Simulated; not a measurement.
Which isomer of BrGaH4Si gives these data?

These gas-phase data were calculated for one isomer of BrGaH4Si at PBE0-D3(BJ)/def2-SVP (harmonic, unscaled wavenumbers; equilibrium rotational constants with average atomic masses):

| Quantity | Value |
| --- | --- |
| rotational constants | 6.607, 1.282, 1.087 GHz |
| all wavenumbers above 1500 cm⁻¹ | 2235, 2232, 2218, 1986 |
| dipole moment | 2.09 D (PBE0/def2-TZVPD) |

Candidates:

(1) `[GaH2][SiH2]Br`, a singlet
(2) `[SiH3][GaH][Br]`, a singlet

Q: Assign the data to one candidate and say why.

A: Candidate (2). 3 modes lie between 2000 and 2380 cm⁻¹, one for each Si–H bond, while (1) has 2.

The same quantities for all candidates:

```tsv
	rotational constants (GHz)	wavenumbers above 1500 cm⁻¹	dipole (D)	E above the lowest, PBE0-D3(BJ)/def2-SVP (kcal/mol)
(1)	6.245, 1.171, 1.013	2241, 2227, 1986, 1975	1.78	14.5
(2)	6.607, 1.282, 1.087	2235, 2232, 2218, 1986	2.09	0.0
```

Each candidate is one conformer. Programs: an electronic-structure code.

Time and hardware: 6 timed runs behind this (inputs of 7 atoms) took 6 to 65 s of wall time each (median 38 s), on 2 threads of Intel Xeon 6975P-C (Granite Rapids). The hosts were shared, so the times are rough. The program was a development build.
